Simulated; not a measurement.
Tl4+, configuration [Xe] 4f14 5d9.

Method: Dirac Kohn-Sham, PBE, spin-unpolarised, spherical densities, finite nucleus; open shells fill j = l - 1/2 first; Fermi nuclear charge, rms radius 5.4759 fm; computed with a radial shooting solver on a logarithmic mesh with Libxc functionals.

Energy parts (eV):
part                       energy
total                  -551836.30
kinetic                 638884.19
electron-nucleus      -1390401.03
Hartree                 210032.71
exchange-correlation    -10352.18

Orbitals (lengths in bohr, moments of r in powers of bohr):
orbital  occ.  eigenvalue (eV)      <r>
1s1/2       2        -85479.40  0.01632
2s1/2       2        -15245.87  0.06808
2p1/2       2        -14641.91  0.05589
2p3/2       4        -12576.48  0.06468
3s1/2       2        -3673.971   0.1770
3p1/2       2        -3400.348   0.1674
3p3/2       4        -2941.171   0.1835
3d3/2       4        -2487.695   0.1595
3d5/2       6        -2389.622   0.1644
4s1/2       2        -855.8581   0.3915
4p1/2       2        -737.7223   0.3931
4p3/2       4        -626.0780   0.4274
4d3/2       4        -432.8087   0.4333
4d5/2       6        -411.9732   0.4444
5s1/2       2        -176.3667   0.8759
4f5/2       6        -162.5003   0.4642
4f7/2       8        -157.8969   0.4706
5p1/2       2        -136.5522   0.9370
5p3/2       4        -116.0868    1.027
5d3/2       4         -60.8251    1.276
5d5/2       5         -58.3617    1.315

The highest occupied level is 5d5/2 at -58.362 eV. Summed over all electrons, <r^2> = 33.96 bohr^2, which gives a Langevin (diamagnetic) susceptibility term of -26.9 x 10^-6 cm^3/mol.

Run time: the run behind this took 0.16 s (wall time) on one thread (processor not recorded).
